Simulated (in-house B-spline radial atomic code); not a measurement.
## Response and correlation of Ds106+

Closed shell [He] 2s2. Computed with an all-electron radial atomic-structure program (B-spline basis): Dirac-Hartree-Fock, relativistic RPA (time-dependent Dirac-Hartree-Fock) for the response and second-order many-body perturbation theory for correlation, no-pair Dirac-Coulomb Hamiltonian, finite nucleus.

Command:
```bash
python run_mb.py task.json out
```
Settings (nuclear radius in fm, box in bohr, cutoff in hartree):
```
basis_form          2
Z                   110
core_configuration  [He] 2s2
rms_radius          6.05221
mass_number         282
speed_of_light      137.036
box_radius          1.071
lmax                7
intervals           53
virtual_cutoff      302500.0
```

Run time, properties included: 0.3 s on 1 thread of AMD EPYC 7R43 64-Core Processor, with other jobs on the host.

```json
{"multipole (bohr³, bohr⁵, bohr⁷)": "dipole", "uncoupled": "1.8155e-05", "coupled RPA": "3.3691e-05"}
{"multipole (bohr³, bohr⁵, bohr⁷)": "quadrupole", "uncoupled": "4.3977e-09", "coupled RPA": "?"}
{"multipole (bohr³, bohr⁵, bohr⁷)": "octupole", "uncoupled": "1.3332e-11", "coupled RPA": "1.3417e-11"}
```

Question: What is the coupled quadrupole polarisability?

Answer: 4.4381e-09 atomic units, +1 % against the uncoupled value.

Question: Which subshells carry the dipole polarisability?

Answer: 2s1/2 100.0 %, 1s1/2 0.0 %.

Question: What does the dipole shielding factor come to?

Answer: The dipole shielding factor is 0.031, against the exact N/Z = 4/110 = 0.036 of the non-relativistic theorem.

Dipole polarisability at imaginary frequency:

```json
{"u (Eh)": "0", "α(iu) (bohr³)": "3.369e-05"}
{"u (Eh)": "22.1", "α(iu) (bohr³)": "1.072e-05"}
{"u (Eh)": "55.3", "α(iu) (bohr³)": "5.377e-06"}
{"u (Eh)": "111", "α(iu) (bohr³)": "4.223e-06"}
{"u (Eh)": "166", "α(iu) (bohr³)": "3.763e-06"}
{"u (Eh)": "221", "α(iu) (bohr³)": "3.377e-06"}
{"u (Eh)": "332", "α(iu) (bohr³)": "2.68e-06"}
{"u (Eh)": "443", "α(iu) (bohr³)": "2.119e-06"}
{"u (Eh)": "553", "α(iu) (bohr³)": "1.699e-06"}
{"u (Eh)": "775", "α(iu) (bohr³)": "1.151e-06"}
{"u (Eh)": "1110", "α(iu) (bohr³)": "7.237e-07"}
{"u (Eh)": "1660", "α(iu) (bohr³)": "4.128e-07"}
{"u (Eh)": "2210", "α(iu) (bohr³)": "2.712e-07"}
{"u (Eh)": "3320", "α(iu) (bohr³)": "1.459e-07"}
{"u (Eh)": "5530", "α(iu) (bohr³)": "6.53e-08"}
{"u (Eh)": "11100", "α(iu) (bohr³)": "2.03e-08"}
```

Question: What dispersion coefficients follow for two such ions (the dispersion part alone)?

Answer: C6 = (3/π)∫α(iu)²du = 1.797e-08 hartree·bohr⁶ and C8 = 5.992e-11 hartree·bohr⁸.

Lowest J = 1 odd-parity excitations:

| energy (eV) | oscillator strength | leading channel | weight |
| --- | --- | --- | --- |
| 321.89 | 0.00413 | 2s1/2 → p1/2 | 1.0 |
| 10990 | 0.599 | 2s1/2 → p3/2 | 1.0 |
| 30297 | 0.265 | 2s1/2 → p1/2 | 1.0 |
| 33437 | 0.139 | 2s1/2 → p3/2 | 1.0 |
| 40216 | 0.0563 | 2s1/2 → p1/2 | 1.0 |
| 41510 | 0.0504 | 2s1/2 → p3/2 | 1.0 |
| 44600 | 0.0217 | 2s1/2 → p1/2 | 1.0 |
| 45248 | 0.0236 | 2s1/2 → p3/2 | 1.0 |

Second-order correlation energy by the highest angular momentum of the excited pair (hartree): s -0.04853, p -0.2902, d -0.01097, f -0.002831, g -0.001043, h -0.0004731, i -0.0002462, k -0.0001199.

Question: What is the second-order correlation energy at the partial-wave limit?

Answer: The listed waves sum to -0.35439 hartree; extrapolating the increments as (l + 1/2)⁻⁴ gives -0.35463 hartree, -2.41 eV per electron.
